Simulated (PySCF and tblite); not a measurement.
Values are calculated unless marked as measured or tabulated.
C5H6F2Se, numbered as in [F:1][C@H:2]1[CH2:3][CH:4]=[CH:5][Se:6][C@@H:7]1[F:8].

Conformers came from 150 starts (ETKDG, UFF, GFN2-xTB); geometries are GFN2-xTB. Free energies are CAM-B3LYP-D3(BJ)/pcSseg-1 (IEF-PCM, tetrahydrofuran) single points with GFN2-xTB rigid-rotor and vibrational terms (modes under about 100 cm⁻¹ blended into free rotors). Symmetry numbers and mirror images are counted. Conformers within 2.5 kcal/mol (GFN2-xTB free energy) were kept, 4 at most. Programs: PySCF with density fitting and tblite.

The 6-ring runs over atoms 2–3–4–5–6–7.

```tsv
conformer	shape	symmetry	E(GFN2) kcal/mol
1	6-ring envelope (ring torsions -27, -1, -2, 32, -64, 62°)	C1	1.20
2	6-ring half-chair (ring torsions 22, 2, 6, -36, 66, -58°)	C1	0.00
3	6-ring boat (ring torsions -60, 3, 41, -39, -3, 57°)	C1	1.80
```

Task: Which of these conformers is the most populated at 298.15 K, and with what share?

Result: Conformer 2, about 96 %.

Task: Give the DFT energies and free energies relative to the lowest, and all weights.

Result: 
```
conformer                                                      shape  E(DFT) kcal/mol  G(298.15 K) kcal/mol  weight %
        1  6-ring envelope (ring torsions -27, -1, -2, 32, -64, 62°)             1.98                  1.85       4.2
        2  6-ring half-chair (ring torsions 22, 2, 6, -36, 66, -58°)             0.00                  0.00      95.7
        3       6-ring boat (ring torsions -60, 3, 41, -39, -3, 57°)             4.33                  4.20       0.1
```

Task: How does its share change from 250 K to 350 K?

Result: From 98 % to 93 %; the mixing entropy goes from 0.22 to 0.53 cal/(mol K).


Conformer gaps in pcSseg-1 on xTB geometries can be 2 kcal/mol off for S=O, P=O and other polar bonds.

The run behind this (14 atoms in its input) needed 2.2 min of wall time on one thread of Arm Neoverse V2. The host was shared with other jobs.
